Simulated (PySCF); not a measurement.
A survey of 29Si NMR shifts

[PySCF 2.14.0 with density-fitted response routines: NMR shieldings at PBE0/pcSseg-1/GIAO; geometry from GFN2-xTB; equivalent nuclei averaged; in vacuum; relativity neglected; single conformer]

Shieldings were converted by a linear fit to measured shifts: 29Si (scatter 8.9 ppm rms, 25.8 ppm with the 6 outliers that the fit left out vs TMS, solution or neat liquid). A few per cent of atoms miss by over 2 rms, more outside the fitted compound classes.

(1) Give the 29Si shifts of `C[C@@H]([SiH3])O[Si@H](O)C#C[SiH3]`, `FC(F)(F)[Si@H](P)N[SiH3]`, `N#C[SiH]1CNC1`, `C#C[Si@]1(C)C[C@H](C#N)C1`, `C[SiH2]/N=C\C#N`, `C[SiH2]O[Si@@H](C)Cl`, `Cn1cpc([SiH3])c1[SiH3]`.

(2) Order these by 29Si shift, lowest first.
A. C=C[Si@@H](N)C#N
B. CC(=O)CCN[Si@@](C)(N)O
C. C=C(C#N)[SiH2]N

## Answers

(1) 
| compound | environment | δ (ppm) |
| --- | --- | --- |
| [CH3:1][C@@H:2]([SiH3:3])[O:4][Si@H:5]([OH:6])[C:7]#[C:8][SiH3:9] | Si5: silicon bonded to C, 2 O, H | -55.4 |
| [CH3:1][C@@H:2]([SiH3:3])[O:4][Si@H:5]([OH:6])[C:7]#[C:8][SiH3:9] | Si3: silicon bonded to C, 3 H | -61.2 |
| [CH3:1][C@@H:2]([SiH3:3])[O:4][Si@H:5]([OH:6])[C:7]#[C:8][SiH3:9] | Si9: silicon bonded to C, 3 H | -89.0 |
| [F:1][C:2]([F:3])([F:4])[Si@H:5]([PH2:6])[NH:7][SiH3:8] | Si5: silicon bonded to C, N, P, H | -22.0 |
| [F:1][C:2]([F:3])([F:4])[Si@H:5]([PH2:6])[NH:7][SiH3:8] | Si8: silicon bonded to N, 3 H | -50.1 |
| N#C[SiH]1CNC1 | silicon bonded to 3 C, H, in a 4-membered ring | -39.3 |
| C#C[Si@]1(C)C[C@H](C#N)C1 | silicon bonded to 4 C, in a 4-membered ring | -18.7 |
| C[SiH2]/N=C\C#N | silicon bonded to C, N, 2 H | -36.3 |
| [CH3:1][SiH2:2][O:3][Si@@H:4]([CH3:5])[Cl:6] | Si4: silicon bonded to C, Cl, O, H | -15.7 |
| [CH3:1][SiH2:2][O:3][Si@@H:4]([CH3:5])[Cl:6] | Si2: silicon bonded to C, O, 2 H | -23.3 |
| [CH3:1][n:2]1[cH:3][p:4][c:5]([SiH3:6])[c:7]1[SiH3:8] | Si6: silicon bonded to C, 3 H | -71.5 |
| [CH3:1][n:2]1[cH:3][p:4][c:5]([SiH3:6])[c:7]1[SiH3:8] | Si8: silicon bonded to C, 3 H | -81.3 |

(2) A (-55.2 ppm, silicon bonded to 2 C, N, H), C (-40.1 ppm, silicon bonded to C, N, 2 H), B (-24.8 ppm, silicon bonded to C, 2 N, O).

Run times: 10 timed runs behind this (PBE0/pcSseg-1 NMR shielding; inputs of 12 to 24 atoms) took 18 s to 2.8 min of wall time each (median 31 s), on one thread of various Arm Neoverse and Intel Xeon processors (where recorded). Some hosts were shared, so the times are rough.
